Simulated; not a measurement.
All-electron atom: the protactinium ion Pa2+ in [Rn] 6d1 7s2 (not the ground configuration). Calculated with a radial shooting solver on a logarithmic mesh with Libxc functionals: scalar-relativistic Kohn-Sham, r2SCAN, spin-unpolarised, spherical densities, finite nucleus; meta-GGA in the generalised Kohn-Sham scheme; Fermi nuclear charge, rms radius 5.6995 fm.

Local quantities along the radius. ELF = 1/(1 + alpha^2) is the electron localisation function; alpha = (tau - tau_W)/tau_unif compares the Pauli kinetic energy density with that of the uniform gas. tau is taken from the large components.

r (bohr)    ELF    alpha
0.001209  0.999  0.02314
0.001408  0.999  0.02508
0.001652  0.999  0.02762
0.001923  0.999  0.03068
0.002257  0.999  0.03481
0.002627  0.998  0.03993
0.003083  0.998  0.04708
0.003589  0.997  0.05628
0.004212  0.995  0.06971
0.004904  0.992  0.08785
0.005754  0.987   0.1158
0.006699  0.976   0.1556
0.007861  0.954   0.2202
0.009152  0.909   0.3162
0.01074   0.816   0.4742
0.0125    0.672   0.6979
0.01467   0.497    1.006
0.01722   0.371    1.301
0.02004   0.335    1.409
0.02352   0.387    1.258
0.02738   0.507   0.9870
0.03214   0.645   0.7417
0.03741   0.727   0.6122
0.0439    0.740   0.5935
0.05111   0.670   0.7023
0.05998   0.512   0.9772
0.06982   0.374    1.293
0.08194   0.366    1.317
0.09539   0.495    1.010
0.1119    0.655   0.7261
0.1303    0.708   0.6424
0.1529    0.615   0.7912
0.178     0.401    1.222
0.2089    0.301    1.523
0.2432    0.447    1.111
0.2854    0.659   0.7196
0.3323    0.718   0.6269
0.3899    0.630   0.7671
0.4576    0.416    1.185
0.5327    0.315    1.474
0.6251    0.463    1.077
0.7278    0.637   0.7556
0.854     0.624   0.7759
0.9942    0.472    1.057
1.167     0.355    1.348
1.358     0.424    1.167
1.594     0.579   0.8531
1.856     0.591   0.8317
2.178     0.435    1.140
2.535     0.291    1.560
2.975     0.301    1.522
3.463     0.453    1.098
4.064     0.619   0.7852
4.731     0.662   0.7142
5.552     0.548   0.9084
6.464     0.275    1.623
7.585     0.052    4.260
8.831     0.005    14.41

On this mesh the ELF has minima near r = 0.020, 0.082, 0.21, 0.53, 1.2, 2.5 bohr, which separate the shells, and maxima near 0.044 (0.74), 0.13 (0.71), 0.33 (0.72), 0.73 (0.64), 1.9 (0.59), 4.7 (0.66).

The calculation behind this took 0.17 s of wall time on one thread of Intel Xeon Platinum 8488C. The host was shared with other jobs, which can slow a run.
